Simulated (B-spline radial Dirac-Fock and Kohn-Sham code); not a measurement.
**Satellites and hypersatellites of the K lines of Cm⁵⁺**

System: the Cm⁵⁺ ion in the configuration [Rn] 5f5, inside a Watson sphere of charge -5 and radius 2.7 Å (a model of the Madelung potential; inside it an electron's potential energy is raised by 26.7 eV).

Input file task.json (cfg lists n, l and occupation; rrms is the nuclear radius in fm):

```json
{"items": [{
  "Z": 96,
  "q": 5,
  "cfg": [[1, 0, 2], [2, 0, 2], [2, 1, 6], [3, 0, 2], [3, 1, 6], [3, 2, 10], [4, 0, 2], [4, 1, 6], [4, 2, 10], [4, 3, 14], [5, 0, 2], [5, 1, 6], [5, 2, 10], [5, 3, 5], [6, 0, 2], [6, 1, 6]],
  "A": 247,
  "rrms": 5.8153,
  "watson": [-5, 2.7],
  "do": ["binding", "quiet", "double"]
}]}
```

Launch: `python xray_run.py task.json out`

The computed values come from a B-spline atomic structure program: ΔSCF Dirac-Fock with Breit, self-energy and vacuum polarisation, finite nucleus, configuration average. Each two-hole energy is an average over J within one jj subconfiguration, not an observable level; in light atoms, where LS coupling holds, the j-resolved values are not observed lines, and for a K spectator the Kα1 hypersatellite is nearly forbidden. The model has no electron correlation.

Lines without a spectator: Kα2 (K-L2) 104576.8 eV, Kα1 (K-L3) 109258.9 eV, Kβ3 (K-M2) 122281.2 eV, Kβ1 (K-M3) 123381.1 eV. Shifts in eV with one spectator hole (a dash: not computed, or left out as unreliable):

| spectator hole | Kα2 | Kα1 | Kβ3 | Kβ1 |
| --- | --- | --- | --- | --- |
| K (1s) | +1515.4 | +1726.3 | +1992.3 | +2043.3 |
| L2 (2p1/2) | +219.6 | +325.4 | – | +547.7 |
| L3 (2p3/2) | +114.5 | +144.8 | +323.0 | – |
| M2 (3p1/2) | – | +57.0 | +93.8 | +113.0 |
| M3 (3p3/2) | +19.88 | – | +62.0 | +66.2 |
| M4 (3d3/2) | +5.38 | +3.43 | – | – |
| M5 (3d5/2) | -1.14 | +5.03 | – | – |
